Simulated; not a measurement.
Reactions of H₄MgOSSi, SMILES `[SiH3][O][Mg][SH]`.

Gas-phase electronic energies from the program, PBE0-D4/def2-TZVP geometries. CCSD(T)/CBS adds triple-zeta CCSD(T) − MP2 to the extrapolated MP2 energy (def2 sets, frozen cores). This one scheme is used for every species. Functionals use def2-TZVPP. B3LYP here is the variant with VWN-RPA as its local correlation; programs differ in this. def2 core potentials past Kr. For Br, Cd, In, Mg outer-core shells are correlated without core-valence functions, which leaves a few kJ/mol of doubt a bond. Scalar relativity is left out up to krypton. Each species was taken in one conformer, which may not be the lowest.

```json
{"reaction": "`[SiH3][O][Mg][SH]` + `[NH2][Cd][OH]` → `[NH2][Cd][O][SiH3]` + `[OH][Mg][SH]`", "CCSD(T)/CBS(def2) (kJ/mol)": "14"}
{"reaction": "`[SiH3][O][Mg][SH]` + `C#CN` → `[NH2][Mg][SH]` + `C#CO[SiH3]`", "CCSD(T)/CBS(def2) (kJ/mol)": "?"}
{"reaction": "`[SiH3][O][Mg][SH]` + `C=N[SiH2]N` → `C=N[SiH2]N[SiH3]` + `[OH][Mg][SH]`", "CCSD(T)/CBS(def2) (kJ/mol)": "68"}
{"reaction": "`[SiH3][O][Mg][SH]` + `BN(C)[SiH2]C` → `BN(C)[SiH2][SiH3]` + `C[O][Mg][SH]`", "CCSD(T)/CBS(def2) (kJ/mol)": "227"}
{"reaction": "`[SiH3][O][Mg][SH]` + `NB(F)Cl` → `[F][Mg][SH]` + `NB(Cl)O[SiH3]`", "CCSD(T)/CBS(def2) (kJ/mol)": "?"}
{"reaction": "`[SiH3][O][Mg][SH]` + `CCO` → `CCO[SiH3]` + `[OH][Mg][SH]`", "CCSD(T)/CBS(def2) (kJ/mol)": "?"}
{"reaction": "`[SiH3][O][Mg][SH]` + `COB(N)Br` → `NB(Br)O[SiH3]` + `C[O][Mg][SH]`", "CCSD(T)/CBS(def2) (kJ/mol)": "36"}
{"reaction": "`[SiH3][O][Mg][SH]` + `[F][InH2]` → `[F][InH][SiH3]` + `[OH][Mg][SH]`", "CCSD(T)/CBS(def2) (kJ/mol)": "87"}
{"reaction": "`[SiH3][O][Mg][SH]` + `[F][In]([O][SiH3])[O][SiH3]` → `[SiH3][O][Mg][O][SiH3]` + `[F][In]([SH])[O][SiH3]`", "CCSD(T)/CBS(def2) (kJ/mol)": "-83"}
{"reaction": "`[SiH3][O][Mg][SH]` + H–F → `[F][Mg][O][SiH3]` + H₂S", "CCSD(T)/CBS(def2) (kJ/mol)": "-41"}
```

**Question.** Fill in the missing values. (An estimate is asked.)

**Answer.** The program gave: `[SiH3][O][Mg][SH]` + `C#CN` → `[NH2][Mg][SH]` + `C#CO[SiH3]`: +135.1 kJ/mol; `[SiH3][O][Mg][SH]` + `NB(F)Cl` → `[F][Mg][SH]` + `NB(Cl)O[SiH3]`: -3.5 kJ/mol; `[SiH3][O][Mg][SH]` + `CCO` → `CCO[SiH3]` + `[OH][Mg][SH]`: +34.4 kJ/mol.

Largest T1 diagnostic: 0.016, for `[F][InH2]`.

Wall times of runs on species here (2 to 15 atoms): PBE0-D4/def2-TZVPP single point (27 runs), 0.15 to 6.5 s each on 2 to 4 threads, plus one NVIDIA H100 GPU for one of the runs; PBE0-D4/def2-TZVP relaxation (27 runs), 0.6 to 94 s each on 2 to 4 threads, plus one NVIDIA H100 GPU for 2 of the runs; CCSD(T)/def2-TZVPP single point (27 runs), 0.25 s to 18 min each on 2 to 4 threads, plus one NVIDIA H100 GPU for 4 of the runs; PBE0-D4/def2-TZVP vibrational analysis (25 runs), 1.2 s to 4.5 min each on 2 to 4 threads. They ran on various AMD EPYC, Arm Neoverse and Intel Xeon processors (where recorded). Some hosts and some GPUs were shared with other jobs. The program was a development build.
